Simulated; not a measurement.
A set of 12 reactions (ligand exchange), with CCSD(T)/CBS values in kJ/mol:

```tsv
reaction	ΔE
`[CH3][SnH2][CH2]F` + `C=N` → `C=[N][SnH2][CH3]` + `CF`	-31.6
`N#[C][Ga]([F])[F]` + HBr → `[F][Ga]([F])[Br]` + `C#N`	-90.0
`CO[SiH2]CF` + `[SiH3]S` → `CO[SiH2]S[SiH3]` + `CF`	-95.2
`C[SiH2]C=N` + `CC[SeH]` → `CC[Se][SiH2]C` + `C=N`	-76.6
`N=C([SiH3])S` + `OB(O)Cl` → `OB(Cl)O[SiH3]` + `N=CS`	-96.2
`O=CB(F)F` + NH₃ → `NB(F)F` + `C=O`	-127.7
`N[SiH2][SiH](F)[SiH3]` + `C[SiH2]O` → `C[SiH2]O[SiH2]N` + `F[SiH2][SiH3]`	-139.3
`FB(F)N[SiH3]` + `CN(C)N` → `CN(C)N[SiH3]` + `NB(F)F`	13.0
`Cl[SiH2]C[SiH2]Cl` + H₂Se → `Cl[SiH2][SeH]` + `C[SiH2]Cl`	-51.2
`C=[C]([AlH2])[GeH3]` + `[SH][GeH3]` → `[GeH3][S][GeH3]` + `C=[CH][AlH2]`	-56.7
`CBC(C)=O` + H–F → `CBF` + `CC=O`	-147.2
`BC1(O)CC1` + `OC[SiH2]Br` → `BOC[SiH2]Br` + `OC1CC1`	-118.4
```

Program: an electronic-structure code. Geometries: PBE0-D4/def2-TZVP. ΔE: electronic, gas phase. CCSD(T)/CBS is the MP2 limit (def2-TZVPP, def2-QZVPP) plus CCSD(T) − MP2 in def2-TZVPP, frozen cores. This one scheme is used for every species. DFT in def2-TZVPP. B3LYP here is the variant with VWN-RPA as its local correlation; programs differ in this. def2 core potentials past Kr. For Br, Ga, Ge, Se, Sn outer-core shells are correlated without core-valence functions, which leaves a few kJ/mol of doubt a bond. Scalar relativity is left out up to krypton. One conformer a species, not always the lowest.

(1) Give the mean, mean absolute and largest difference (level minus CCSD(T)/CBS, kJ/mol) for: PBE-D4, PBE0-D4, ωB97X-V, ωB97M-V, B2PLYP, r2SCAN, B3LYP, SCS-MP2/def2-TZVPP, CCSD/def2-TZVPP, CCSD(T)/def2-TZVPP, MP2/def2-QZVPP, SCS-MP2/def2-QZVPP, HF/CBS(def2), CCSD/CBS(def2). (An estimate is asked.)

The largest T1 diagnostic in the set is 0.017, for `CBC(C)=O` (customary mark 0.02).

CCSD(T)/CBS is a level of theory with its own doubt, and the functionals carry their triple-zeta basis error, so these figures describe this set and don't rank the functionals.

Results:

(1) The program gave:
```json
{"level": "PBE-D4", "mean": "6.3", "mean absolute": "7.5", "largest": "29.7"}
{"level": "PBE0-D4", "mean": "2.0", "mean absolute": "4.6", "largest": "18.9"}
{"level": "ωB97X-V", "mean": "-0.3", "mean absolute": "3.3", "largest": "-8.4"}
{"level": "ωB97M-V", "mean": "-0.1", "mean absolute": "3.0", "largest": "-8.6"}
{"level": "B2PLYP", "mean": "-2.0", "mean absolute": "4.3", "largest": "-11.1"}
{"level": "r2SCAN", "mean": "0.6", "mean absolute": "3.7", "largest": "8.9"}
{"level": "B3LYP", "mean": "-1.2", "mean absolute": "5.8", "largest": "-14.3"}
{"level": "SCS-MP2/def2-TZVPP", "mean": "-2.7", "mean absolute": "4.6", "largest": "-12.2"}
{"level": "CCSD/def2-TZVPP", "mean": "-0.8", "mean absolute": "4.9", "largest": "-10.6"}
{"level": "CCSD(T)/def2-TZVPP", "mean": "1.0", "mean absolute": "2.8", "largest": "5.7"}
{"level": "MP2/def2-QZVPP", "mean": "-2.5", "mean absolute": "3.3", "largest": "-8.3"}
{"level": "SCS-MP2/def2-QZVPP", "mean": "-3.3", "mean absolute": "3.8", "largest": "-12.0"}
{"level": "HF/CBS(def2)", "mean": "-13.2", "mean absolute": "16.6", "largest": "-43.7"}
{"level": "CCSD/CBS(def2)", "mean": "-1.8", "mean absolute": "2.6", "largest": "-7.9"}
```

Wall-clock times of runs on species here (2 to 15 atoms): PBE-D4/def2-TZVPP single point (45 runs), 0.2 to 8.5 s each on 2 to 4 threads, plus one NVIDIA H100 GPU for one of the runs; B97M-V/def2-TZVPP single point (34 runs), 0.45 to 29 s each on 2 to 4 threads; CCSD(T)/def2-QZVPP single point (13 runs), 0.75 to 47 s each on 2 threads, plus one NVIDIA H100 GPU for 5 of the runs; wB97M-V/def2-TZVPP single point (45 runs), 0.55 to 30 s each on 2 to 4 threads, plus one NVIDIA H100 GPU for one of the runs; MP2/def2-QZVPP single point (31 runs), 5.5 to 43 s each on 2 to 4 threads, plus one NVIDIA H100 GPU for 2 of the runs; PBE0-D4/def2-TZVP vibrational analysis (34 runs), 1.2 s to 4 min each on 2 to 4 threads, plus one NVIDIA H100 GPU for 2 of the runs. They ran on various AMD EPYC, Arm Neoverse and Intel Xeon processors (where recorded). Some hosts and some GPUs were shared, so the times are rough. The program was a development build.
